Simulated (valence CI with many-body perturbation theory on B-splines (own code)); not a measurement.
## Energy levels of Cm5+

Method: relativistic CI+MBPT: five valence electrons over a frozen Dirac-Fock core [Rn], radial functions for each j: 7 s, 7 p, 7 d, 7 f, 4 g, 2 h, with the one-electron correlation potential Σ1 (screened to all orders), the two-electron term Σ2, the three-electron term Σ3, Breit, model QED; the open f shell's mean field enters the energy denominators; selected single and double excitations, second order for the rest, scaled by the run's own slope (own B-spline code, finite nucleus).

With an open or low-lying f shell, different configurations can be misplaced against each other by up to about 5,000 cm⁻¹. No measured spectrum was set against this ion. As an estimate, terms of the open shell hold to a few per cent of their energy, and close levels can change places. Core correlation moves these levels by up to 4000 cm⁻¹, and in measured spectra 5 to 20 % of such shifts remained as error; rates that hang on mixing are uncertain with them. Not all symmetries were solved, so the list stops early. Among the levels kept, up to 730 cm⁻¹ of a level comes from second order outside the variational space, and about a tenth of that is noise between levels of different J, which matters for small intervals. Only levels of the ground parity were solved; by the run's estimate the other parity begins above the list, which can be wrong where configurations are misplaced.

Levels 1 to 22 of 22, with energies above the lowest level, 5f5 6H°_5/2. "Leading %" is the weight of the configuration and term that name the level; weights of strongly mixed levels are sums over their largest components and can fall short. Lifetimes count E1, E2, E3, M1 and M2 decay at the calculated energies, and are blank where another channel may lead or the interval is too uncertain; long ones can be off by a factor of two.

```
No.  Configuration  Term     J  E (eV)  Leading %       g  Second component  Lifetime
  1            5f5   6H°   5/2  0.0000         59   0.457      28 % 5f5 4G°          
  2            5f5   6H°   7/2  0.6682         76   0.872      18 % 5f5 4G°   95.3 ms
  3            5f5   6F°   5/2   1.147         41   1.113      16 % 5f5 4F°   90.7 ms
  4            5f5   6F°   3/2   1.181         65   0.976      16 % 5f5 4F°    254 ms
  5            5f5   6H°   9/2   1.223         82   1.065       8 % 5f5 4G°    127 ms
  6            5f5   6F°   1/2   1.233         77  -0.501      18 % 5f5 4D°    98.7 s
  7            5f5   6H°  11/2   1.665         75   1.162      11 % 5f5 4I°    267 ms
  8            5f5   6F°   7/2   1.719         63   1.310      16 % 5f5 4F°    122 ms
  9            5f5   6H°  13/2   2.015         60   1.198      21 % 5f5 4I°    747 ms
 10            5f5   6H°  15/2   2.173         29   1.140      26 % 5f5 4I°    19.5 s
 11            5f5   6F°   9/2   2.215         69   1.361      11 % 5f5 4G°    283 ms
 12            5f5   6F°   5/2   2.423         40   1.024      18 % 5f5 2F°   14.8 ms
 13            5f5   6F°  11/2   2.657         64   1.369      25 % 5f5 4G°    510 ms
 14            5f5   4M°  15/2   2.820         38   1.039      31 % 5f5 6H°    104 ms
 15            5f5   4F°   3/2   2.850         70   0.592      20 % 5f5 6F°   18.5 ms
 16            5f5   4P°   5/2   2.925         29   1.365      28 % 5f5 6P°   23.5 ms
 17            5f5   4I°   9/2   2.978         56   0.856      21 % 5f5 2H°   21.0 ms
 18            5f5   4L°  13/2   2.985         45   0.950      19 % 5f5 4K°   56.2 ms
 19            5f5   4K°  11/2   3.010         49   0.922      18 % 5f5 4I°   31.8 ms
 20            5f5   4G°   7/2   3.229         40   1.030      16 % 5f5 6F°   19.3 ms
 21            5f5   6P°   3/2   3.294         57   2.022      29 % 5f5 4P°    100 ms
 22            5f5   2P°   1/2   3.399         63   0.415      18 % 5f5 4D°   19.6 ms
```

Names give the largest LS component (configuration and term), which can be under half, so a name can repeat, a term be missing and a line seem to break the LS rules; names also repeat where a configuration has a term twice.

The ionisation energy to 5f4 5I_4 of the next ion comes out as 71.463 eV (NIST: 69.1 ± 2 eV (theoretical)). All 22 levels together are meant to be complete up to 3.508 eV.

Time and hardware: the run behind this took 40 min (wall time) on one thread of Intel Xeon at 2.3 GHz. The host was shared, so the time is rough.
